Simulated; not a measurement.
`C[O][W](=[O])([OH])([Cl])[Cl]` + `O[Si]O` → `[O]=[W]([OH])([OH])([Cl])[Cl]` + `CO[Si]O`  (redistribution)

Program: an electronic-structure code. Geometries: PBE0-D4/def2-TZVP. ΔE: electronic, gas phase. CCSD(T)/CBS is the MP2 limit (def2-TZVPP, def2-QZVPP) plus CCSD(T) − MP2 in def2-TZVPP, frozen cores. This one scheme is used for every species. Functionals use def2-TZVPP. Elements past krypton have def2 core potentials. For W outer-core shells are correlated without core-valence functions, which leaves a few kJ/mol of doubt a bond. One conformer a species, not always the lowest.

```tsv
level	ΔE (kJ/mol)
PBE0-D4	18.7
PBE0	16.6
```

Question: What does CCSD(T)/CBS give? (Best estimate.)

Answer: The calculation gave: +22.7 kJ/mol. The listed levels differ from it by -4.0, -6.1 kJ/mol.

Largest T1 diagnostic among the species: 0.021, so the coupled-cluster value is less sure than usual.

The D4 term adds +3.5 kJ/mol with B3LYP and +2.1 kJ/mol with PBE0; it sums over pairs of atoms, weighted by their polarisabilities, and B3LYP, whose exchange is more repulsive, gets the larger term. In def2-TZVPP, CCSD(T) changes the Hartree–Fock value by +7.9 kJ/mol (the triples alone add +2.0 kJ/mol) and MP2 changes it by +11.5 kJ/mol.

B3LYP here is the variant with VWN-RPA as its local correlation; programs differ in this.

CCSD(T)/CBS has its own doubt, a few kJ/mol and more with outer-core shells, so smaller differences from it don't rank the levels.

Wall-clock times of runs on species here (5 to 11 atoms): PBE0-D4/def2-TZVPP single point (4 runs), 0.6 to 9.6 s each on 2 to 4 threads, plus one NVIDIA H100 GPU for one of the runs; CCSD(T)/def2-QZVPP single point, 2.1 min on 2 threads. The processor was AMD EPYC 7R13 (where recorded). Some hosts and some GPUs were shared, so the times are rough. The program was a development build.
